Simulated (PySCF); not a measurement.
Compound: CH10OSi3.
Geometry (PBE0-D3(BJ)/def2-SVP, Å), atoms numbered from 1 in this order:
```
atom  x, y, z in Å
C1    -2.6600   -0.0507   -0.5163
Si2   -1.3832    0.3630    0.7829
O3    -0.0858   -0.6745    0.6768
Si4    1.1942   -1.1211   -0.2826
Si5    2.7487    0.6342   -0.4114
H6    -3.5396    0.6051   -0.4170
H7    -2.2530    0.0763   -1.5314
H8    -2.9968   -1.0936   -0.4090
H9    -1.9570    0.2173    2.1517
H10   -0.9005    1.7696    0.6071
H11    0.7178   -1.4731   -1.6600
H12    1.8266   -2.3348    0.3136
H13    3.2303    1.0027    0.9558
H14    3.9232    0.2234   -1.2436
H15    2.1211    1.8411   -1.0348
```

Level: PBE0/def2-SVPD in PySCF, non-relativistic, on one gas-phase PBE0-D3(BJ)/def2-SVP geometry that isn't relaxed in the solvent. The solvent is an IEF-PCM continuum (van der Waals radii × 1.2). Only the electrostatic response of the medium enters.

Gas phase at PBE0/def2-SVPD: HOMO -7.80 eV, LUMO -0.37 eV, dipole 1.05 D.

Q: What does the continuum do to the energy, the frontier levels and the dipole at PBE0/def2-SVPD in dichloromethane and acetonitrile?

A: 
```csv
solvent,ε,E(solvent) − E(gas) (kcal/mol),polarisation term (kcal/mol),distortion of the solute (kcal/mol),HOMO (eV),LUMO (eV),dipole (D)
dichloromethane,8.93,-1.04,-1.16,0.12,-7.73,-0.29,1.34
acetonitrile,35.69,-1.23,-1.39,0.16,-7.73,-0.28,1.40
```

The first energy column is the sum of the next two and covers electrostatics alone. From dichloromethane to acetonitrile the lowering changes by a factor 1.17, Onsager's factor (ε − 1)/(2ε + 1) by 1.14 and ε itself by 4.0.

Q: Which radius a makes the point-dipole formula ΔE = −[(ε − 1)/(2ε + 1)]·μ²/a³ give the value in acetonitrile, with the gas-phase dipole?

A: μ = 0.413 au and |ΔE| = 0.00195 Eh give a = 1.84 Å; the farthest nucleus lies 4.08 Å from the centroid of the nuclei, so such a sphere wouldn't even hold the nuclei. The formula assumes a rigid point dipole at the centre of a sphere.

Q: Give the dipole vector in the frame of the coordinates (D, pointing from negative to positive charge), gas and acetonitrile.

A: Gas (-0.76, 0.04, -0.73), solvent (-0.90, 0.06, -1.06). Its length changes by +33 % and its direction by 6°.

Q: How does the static polarisability (PBE0/def2-SVPD, frozen core, with the continuum's full static response) change?

A: 
```csv
medium,isotropic (au),principal values (au),⟨r²⟩ of the electrons (bohr²)
gas,100.2,"89.7, 96.4, 114.6",1308.7
dichloromethane,129.4,"120.2, 125.7, 142.2",1308.6
acetonitrile,135.1,"127.0, 131.1, 147.3",1308.5
```

The isotropic value in acetonitrile is 1.35 times the gas-phase one; no cavity-field correction is applied. ⟨r²⟩ is taken about the centre of nuclear charge.

Time and hardware: 3 timed runs behind this (TDDFT PBE0/def2-SVPD; inputs of 15 atoms) took 36 to 41 s of wall time each, on one thread of Arm Neoverse N1. The hosts were shared with other jobs, which can slow a run.
